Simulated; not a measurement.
Species: the curium ion Cm3+. Configuration: [Rn] 5f7 (the NIST ground configuration). Calculated with a radial shooting solver on a logarithmic mesh with Libxc functionals: scalar-relativistic Kohn-Sham, Wu-Cohen GGA, spin-unpolarised, spherical densities, point nucleus.

Unscreened Slater integrals over Kohn-Sham orbitals (hartree). Empty in this configuration: 7s.

| integral | value |
|---|---|
| F0(5f,5f) | 0.75998 |
| F2(5f,5f) | 0.37605 |
| F4(5f,5f) | 0.24472 |
| F6(5f,5f) | 0.17933 |
| F0(5f,6p) | 0.61221 |
| F2(5f,6p) | 0.27387 |
| G2(5f,6p) | 0.18301 |
| G4(5f,6p) | 0.13488 |
| F0(5f,6s) | 0.70315 |
| G3(5f,6s) | 0.22408 |
| F0(5f,5d) | 0.89115 |
| F2(5f,5d) | 0.42128 |
| F4(5f,5d) | 0.27108 |
| G1(5f,5d) | 0.49998 |
| G3(5f,5d) | 0.30882 |
| G5(5f,5d) | 0.22038 |
| F0(5f,7s) | 0.36423 |
| G3(5f,7s) | 0.025723 |
| F0(6p,6p) | 0.54537 |
| F2(6p,6p) | 0.29934 |
| F0(6p,6s) | 0.59564 |
| G1(6p,6s) | 0.36875 |
| F0(6p,5d) | 0.66538 |
| F2(6p,5d) | 0.22012 |
| G1(6p,5d) | 0.063298 |
| G3(6p,5d) | 0.060738 |
| F0(6p,7s) | 0.34944 |
| G1(6p,7s) | 0.040923 |
| F0(6s,6s) | 0.67104 |
| F0(6s,5d) | 0.78994 |
| G2(6s,5d) | 0.13603 |
| F0(6s,7s) | 0.35966 |
| G0(6s,7s) | 0.017654 |
| F0(5d,5d) | 1.1167 |
| F2(5d,5d) | 0.59111 |
| F4(5d,5d) | 0.40314 |
| F0(5d,7s) | 0.37709 |
| G2(5d,7s) | 0.015856 |
| F0(7s,7s) | 0.29171 |

Derived for the open shells (J is the average intra-shell exchange parameter used in DFT+U). 5f: F4/F2 = 0.651, F6/F2 = 0.477, J = (286 F2 + 195 F4 + 250 F6)/6435 = 0.03110 hartree.

The calculation behind this needed 0.18 s of wall time on one thread (processor not recorded).
